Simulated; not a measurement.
Reactions of BH$_{6}$NSSi (`[SiH3]NBS`).

Gas-phase electronic energies from the program, PBE0-D4/def2-TZVP geometries. CCSD(T)/CBS is the MP2 limit (def2-TZVPP, def2-QZVPP) plus CCSD(T) − MP2 in def2-TZVPP, frozen cores. This one scheme is used for every species. DFT in def2-TZVPP. B3LYP here is the variant with VWN-RPA as its local correlation; programs differ in this. For Se outer-core shells are correlated without core-valence functions, which leaves a few kJ/mol of doubt a bond. Scalar relativity is left out up to krypton. Each species was taken in one conformer, which may not be the lowest.

```
                                                                reaction  CCSD(T)/CBS(def2) (kcal/mol)
               `[SiH3]NBS` + `[SiH3][SeH]` → `SB[SiH2][SeH]` + `N[SiH3]`                          28.3
`[SiH3]NBS` + `[NH2][Al]([F])[PH2]` → `PBS` + `[NH2][Al]([F])[NH][SiH3]`                             ?
                       `[SiH3]NBS` + `C=C(C)F` → `C=C(F)BS` + `CN[SiH3]`                          36.8
        `[SiH3]NBS` + `C[O][AlH][CH2]F` → `C[O][AlH][BH]S` + `FCN[SiH3]`                          34.1
             `[SiH3]NBS` + `OC[NH][AlH2]` → `OBN[SiH3]` + `[AlH2][NH]CS`                         -16.2
       `[SiH3]NBS` + `C[SiH2]C[SiH2]O` → `O[SiH2]CBS` + `C[SiH2]N[SiH3]`                             ?
             `[SiH3]NBS` + `C[Si](O)(F)F` → `O[Si](F)(F)[SiH3]` + `CNBS`                          34.3
               `[SiH3]NBS` + `C[SiH](O)Cl` → `CBN[SiH3]` + `O[SiH](S)Cl`                             ?
                                   `[SiH3]NBS` + NH₃ → `NBS` + `N[SiH3]`                           0.7
             `[SiH3]NBS` + `N[Si](N)(O)O` → `N[Si](N)(O)O[SiH3]` + `NBS`                         -14.9
```

(1) Fill in the missing values. (Best estimate.)

Largest T1 diagnostic: 0.016, for `PBS`.

Answers

(1) Computed: `[SiH3]NBS` + `[NH2][Al]([F])[PH2]` → `PBS` + `[NH2][Al]([F])[NH][SiH3]`: +9.4 kcal/mol; `[SiH3]NBS` + `C[SiH2]C[SiH2]O` → `O[SiH2]CBS` + `C[SiH2]N[SiH3]`: +9.8 kcal/mol; `[SiH3]NBS` + `C[SiH](O)Cl` → `CBN[SiH3]` + `O[SiH](S)Cl`: +3.4 kcal/mol.

Wall times of runs on species here (4 to 15 atoms): PBE0-D4/def2-TZVPP single point (29 runs), 0.46 to 5.5 s each on 2 to 4 threads, plus one NVIDIA H100 GPU for 2 of the runs; PBE0-D4/def2-TZVP vibrational analysis (23 runs), 7.5 s to 2.9 min each on 2 to 4 threads, plus one NVIDIA H100 GPU for one of the runs. They ran on various AMD EPYC, Arm Neoverse and Intel Xeon processors (where recorded). Some hosts and some GPUs were shared with other jobs. The program was a development build.
